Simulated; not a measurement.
Reaction: GeH4 (germane, SMILES [GeH4]) → GeH3 (SMILES [GeH3], doublet) + H (doublet) (the Ge-H bond breaks)
Each species at its own B3LYP-D3(BJ)/def2-TZVP minimum.

Total energies in hartree. Open shells are spin-unrestricted; no spin-orbit coupling. Correlated methods leave the cores frozen (noble-gas shells, and filled d and f shells in the p block). No relativity. For partners of very few electrons the exact lower level stands in for a higher one.

| species | HF/cc-pVTZ | CCSD(T)/cc-pVTZ | HF/cc-pVQZ | CCSD(T)/cc-pVQZ | CCSDT(Q)/cc-pVQZ |
|---|---|---|---|---|---|
| 1: GeH4 (SMILES [GeH4]) | -2077.71802 | -2077.88869 | -2077.72216 | -2077.90020 | -2077.90097 |
| 2: GeH3 (SMILES [GeH3], doublet) | -2077.10825 | -2077.24865 | -2077.11207 | -2077.25871 | -2077.25950 |
| 3: H (doublet) | -0.49981 | -0.49981 | -0.49995 | -0.49995 | -0.49995 |

Question: Work out the bond dissociation energy (enthalpy at 298 K, B3LYP-D3(BJ) rigid-rotor harmonic-oscillator terms) in kcal/mol: take Hartree-Fock from cc-pVQZ, extrapolate the CCSD(T) correlation energy as X^-3 (X = 3, 4), and add CCSDT(Q) - CCSD(T) in cc-pVQZ. The further terms named in the bracket sum to -0.00729 hartree. 1 hartree = 627.51 kcal/mol.

Answer: 
Species 1: correlation (64·(-0.17804) - 27·(-0.17067))/37 = -0.18342; step -0.00077; E1 = -2077.72216 + (-0.18342) + (-0.00077) = -2077.90635
Species 2: correlation (64·(-0.14664) - 27·(-0.14040))/37 = -0.15119; step -0.00079; E2 = -2077.11207 + (-0.15119) + (-0.00079) = -2077.26405
Species 3: correlation (64·(0.00000) - 27·(0.00000))/37 = 0.00000; step +0.00000; E3 = -0.49995 + (0.00000) + (+0.00000) = -0.49995
-1·E1 +1·E2 +1·E3 -0.00729 = 0.13506 hartree = 84.7 kcal/mol.
